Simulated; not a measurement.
Isolated molecules relaxed with PBE0-D4/def2-TZVP; ΔE leaves out vibrations. CBS: MP2 limit from def2 TZ/QZ plus the TZ coupled-cluster correction, frozen cores. This one scheme is used for every species. DFT in def2-TZVPP. Each species was taken in one conformer, which may not be the lowest.

Reaction (silylene formation by 1,1-elimination): `C=C[SiH](Cl)Cl` → `C=CCl` + `[SiH]Cl`

| species | BLYP-D4 energy (Eh) |
| --- | --- |
| `C=C[SiH](Cl)Cl` | -1288.63592 |
| `C=CCl` | -538.20235 |
| `[SiH]Cl` | -750.30863 |

(1) Work out ΔE.

Largest T1 diagnostic among the species: 0.013.

Answers

(1) ΔE = (-538.20235) + (-750.30863) − (-1288.63592) = 0.12494 Eh = +78.4 kcal/mol. CCSD(T)/CBS gives +86.2 kcal/mol.

The D4 term adds +4.3 kcal/mol with B3LYP and +2.4 kcal/mol with PBE0; it sums over pairs of atoms, weighted by their polarisabilities, and B3LYP, whose exchange is more repulsive, gets the larger term. Leaving LDA and LC-ωPBE aside and taking each functional with its dispersion term where it has one, the values, not all of them listed here, spread over 12.3 kcal/mol, from BLYP-D4 to r2SCAN0-D4. LDA lies +7.5 kcal/mol from PBE without D4.

B3LYP here is the variant with VWN-RPA as its local correlation; programs differ in this.

Wall times of runs on species here (3 to 9 atoms): BLYP-D4/def2-TZVPP single point (3 runs), 0.45 to 1.2 s each; PBE0-D4/def2-TZVP vibrational analysis (3 runs), 11 to 49 s each. They ran on 2 to 4 threads of AMD EPYC 9R45 or Intel Xeon Platinum 8488C (where recorded). Some hosts were shared, and the program was a development build.
